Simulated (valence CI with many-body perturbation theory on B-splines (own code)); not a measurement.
## E1 line list for Pa58+

Level of theory: valence CI with perturbative core correlation (CI+MBPT): five valence electrons over a frozen Dirac-Fock core [Ar] 3d10, radial functions for each j: 9 s, 9 p, 8 d, 6 f, 3 g, 1 h, with the one-electron correlation potential Σ1 (screened to all orders), the two-electron term Σ2, the three-electron term Σ3, Breit, model QED; selected single and double excitations, second order for the rest (own B-spline code, finite nucleus).

The last digits are not significant, and no measured levels were compared; by estimate large intervals hold to a few tenths of a per cent, small ones and those within an open d or f shell to about a per cent. Among the levels kept, up to 350 cm⁻¹ of a level comes from second order outside the variational space, and about a tenth of that is noise between levels of different J, which matters for small intervals.

Lines 151 to 200 of 204 in falling wavelength, among levels below 6239.6 × 10³ cm⁻¹, chosen from the strongest by gf and those to the six lowest levels. Wavelengths and rates use the calculated energies. Electric multipoles are in the length gauge, E1 and E2 with the static RPA response of the core. Weak lines are less certain than strong ones. Lines between different terms over intervals too small for the method are left out, as are lines whose strength nearly cancels. The highest levels of a list are the least certain.

Levels are named by their leading jj configuration (3d3/2^4 stands for four electrons in 3d with j = 3/2), which in mixed levels can hold well under half, so a name can repeat and another be missing. Letters in brackets count levels of one name in rising energy.

```
λ vac (Å)                               Upper                       Lower   A (s⁻¹)  S (a.u.)
    34.12      (4s 4p1/2^2 4p3/2 4d3/2) J=7/2  (4s^2 4p1/2^2 4d5/2) J=5/2  4.09e+10  6.41e-03
    33.75                (4s^2 4p3/2^3) J=3/2  (4s^2 4p1/2^2 4d3/2) J=3/2  7.55e+07  5.73e-06
    33.00  (4s 4p1/2^2 4p3/2 4d3/2) J=3/2 [b]  (4s^2 4p1/2^2 4d5/2) J=5/2  7.04e+09  5.00e-04
    32.31  (4s 4p1/2^2 4p3/2 4d3/2) J=5/2 [b]  (4s^2 4p1/2^2 4d5/2) J=5/2  4.48e+09  4.47e-04
    29.58        (4s 4p1/2 4p3/2^3) J=3/2 [a]  (4s^2 4p1/2 4p3/2^2) J=1/2  4.22e+10  2.15e-03
    29.11  (4s 4p1/2^2 4p3/2 4d3/2) J=5/2 [a]  (4s^2 4p1/2^2 4d3/2) J=3/2  1.28e+10  9.32e-04
    29.05  (4s 4p1/2^2 4p3/2 4d3/2) J=3/2 [a]  (4s^2 4p1/2^2 4d3/2) J=3/2  8.12e+10  3.93e-03
    29.03  (4s 4p1/2^2 4p3/2 4d3/2) J=1/2 [a]  (4s^2 4p1/2^2 4d3/2) J=3/2  2.92e+09  7.06e-05
    29.02  (4s 4p1/2^2 4p3/2 4d5/2) J=5/2 [a]  (4s^2 4p1/2^2 4d5/2) J=5/2  4.07e+11  2.94e-02
    28.94        (4s 4p1/2 4p3/2^3) J=3/2 [a]  (4s^2 4p1/2 4p3/2^2) J=5/2  7.73e+10  3.70e-03
    28.90          (4s 4p1/2^2 4p3/2^2) J=5/2  (4s^2 4p1/2^2 4p3/2) J=3/2  6.21e+11  4.44e-02
    28.59          (4s^2 4p1/2 4d3/2^2) J=5/2  (4s^2 4p1/2^2 4d5/2) J=5/2  4.69e+08  3.24e-05
    28.56  (4s 4p1/2^2 4p3/2 4d5/2) J=7/2 [a]  (4s^2 4p1/2^2 4d5/2) J=5/2  1.15e+11  1.05e-02
    28.48  (4s 4p1/2^2 4p3/2 4d5/2) J=3/2 [a]  (4s^2 4p1/2^2 4d5/2) J=5/2  2.60e+11  1.18e-02
    28.46        (4s 4p1/2 4p3/2^3) J=3/2 [a]  (4s^2 4p1/2 4p3/2^2) J=3/2  2.03e+12  9.26e-02
    28.16            (4s 4p1/2 4p3/2^3) J=5/2  (4s^2 4p1/2 4p3/2^2) J=5/2  2.14e+12  1.42e-01
    27.97  (4s 4p1/2^2 4p3/2 4d5/2) J=7/2 [b]  (4s^2 4p1/2^2 4d5/2) J=5/2  1.86e+12  1.61e-01
    27.83            (4s 4p1/2 4p3/2^3) J=1/2  (4s^2 4p1/2 4p3/2^2) J=1/2  2.10e+12  4.46e-02
    27.83  (4s 4p1/2^2 4p3/2 4d3/2) J=3/2 [b]  (4s^2 4p1/2^2 4d3/2) J=3/2  1.42e+12  6.05e-02
    27.75        (4s 4p1/2 4p3/2^3) J=3/2 [b]  (4s^2 4p1/2 4p3/2^2) J=1/2  1.10e+12  4.63e-02
    27.71            (4s 4p1/2 4p3/2^3) J=5/2  (4s^2 4p1/2 4p3/2^2) J=3/2  4.70e+10  2.96e-03
    27.57          (4s 4p1/2^2 4p3/2^2) J=1/2  (4s^2 4p1/2^2 4p3/2) J=3/2  1.46e+12  3.02e-02
    27.45          (4s 4p1/2^2 4p3/2^2) J=3/2  (4s^2 4p1/2^2 4p3/2) J=3/2  2.76e+12  1.13e-01
    27.36  (4s 4p1/2^2 4p3/2 4d5/2) J=3/2 [b]  (4s^2 4p1/2^2 4d5/2) J=5/2  1.74e+12  7.02e-02
    27.34  (4s 4p1/2^2 4p3/2 4d3/2) J=5/2 [b]  (4s^2 4p1/2^2 4d3/2) J=3/2  3.14e+12  1.90e-01
    27.32  (4s 4p1/2^2 4p3/2 4d3/2) J=1/2 [b]  (4s^2 4p1/2^2 4d3/2) J=3/2  2.44e+12  4.92e-02
    27.18        (4s 4p1/2 4p3/2^3) J=3/2 [b]  (4s^2 4p1/2 4p3/2^2) J=5/2  3.80e+12  1.51e-01
    27.17  (4s 4p1/2^2 4p3/2 4d5/2) J=5/2 [b]  (4s^2 4p1/2^2 4d5/2) J=5/2  1.53e+12  9.06e-02
    26.84            (4s 4p1/2 4p3/2^3) J=1/2  (4s^2 4p1/2 4p3/2^2) J=3/2  2.86e+12  5.46e-02
    26.76        (4s 4p1/2 4p3/2^3) J=3/2 [b]  (4s^2 4p1/2 4p3/2^2) J=3/2  1.21e+10  4.58e-04
    26.73          (4s^2 4p1/2 4d3/2^2) J=3/2  (4s^2 4p1/2^2 4d5/2) J=5/2  1.01e+10  3.83e-04
    24.95  (4s 4p1/2^2 4p3/2 4d5/2) J=5/2 [a]  (4s^2 4p1/2^2 4d3/2) J=3/2  3.62e+09  1.67e-04
    24.91  (4s^2 4p1/2 4p3/2 4d3/2) J=5/2 [a]  (4s^2 4p1/2^2 4p3/2) J=3/2  5.54e+09  2.53e-04
    24.85  (4s^2 4p1/2 4p3/2 4d3/2) J=3/2 [a]  (4s^2 4p1/2^2 4p3/2) J=3/2  2.71e+11  8.22e-03
    24.85  (4s^2 4p1/2 4p3/2 4d3/2) J=1/2 [a]  (4s^2 4p1/2^2 4p3/2) J=3/2  2.96e+09  4.48e-05
    24.63          (4s^2 4p1/2 4d3/2^2) J=5/2  (4s^2 4p1/2^2 4d3/2) J=3/2  2.42e+12  1.07e-01
    24.55  (4s 4p1/2^2 4p3/2 4d5/2) J=3/2 [a]  (4s^2 4p1/2^2 4d3/2) J=3/2  3.79e+09  1.11e-04
    23.87      (4s 4p1/2^2 4p3/2 4d5/2) J=1/2  (4s^2 4p1/2^2 4d3/2) J=3/2  3.63e+09  4.87e-05
    23.71  (4s 4p1/2^2 4p3/2 4d5/2) J=3/2 [b]  (4s^2 4p1/2^2 4d3/2) J=3/2  6.76e+09  1.78e-04
    23.61  (4s^2 4p1/2 4p3/2 4d3/2) J=5/2 [b]  (4s^2 4p1/2^2 4p3/2) J=3/2  6.37e+12  2.48e-01
    23.57  (4s 4p1/2^2 4p3/2 4d5/2) J=5/2 [b]  (4s^2 4p1/2^2 4d3/2) J=3/2  4.67e+09  1.81e-04
    23.50          (4s^2 4p1/2 4d3/2^2) J=1/2  (4s^2 4p1/2^2 4d3/2) J=3/2  5.80e+12  7.43e-02
    23.48  (4s^2 4p1/2 4p3/2 4d3/2) J=3/2 [b]  (4s^2 4p1/2^2 4p3/2) J=3/2  8.82e+12  2.26e-01
    23.43  (4s^2 4p1/2 4p3/2 4d3/2) J=1/2 [b]  (4s^2 4p1/2^2 4p3/2) J=3/2  7.09e+12  9.00e-02
    23.24          (4s^2 4p1/2 4d3/2^2) J=3/2  (4s^2 4p1/2^2 4d3/2) J=3/2  1.10e+13  2.74e-01
    21.88  (4s^2 4p1/2 4p3/2 4d5/2) J=3/2 [a]  (4s^2 4p1/2^2 4p3/2) J=3/2  1.59e+09  3.29e-05
    21.78  (4s^2 4p1/2 4p3/2 4d5/2) J=5/2 [a]  (4s^2 4p1/2^2 4p3/2) J=3/2  3.13e+10  9.58e-04
    21.27  (4s^2 4p1/2 4p3/2 4d5/2) J=5/2 [b]  (4s^2 4p1/2^2 4p3/2) J=3/2  2.56e+10  7.31e-04
    21.09  (4s^2 4p1/2 4p3/2 4d5/2) J=3/2 [b]  (4s^2 4p1/2^2 4p3/2) J=3/2  4.03e+10  7.45e-04
    21.02      (4s^2 4p1/2 4p3/2 4d5/2) J=1/2  (4s^2 4p1/2^2 4p3/2) J=3/2  2.85e+10  2.61e-04
```

The run behind this needed 3.5 min (wall time) on one thread of Arm Neoverse V2. The host was shared, so the time is rough.
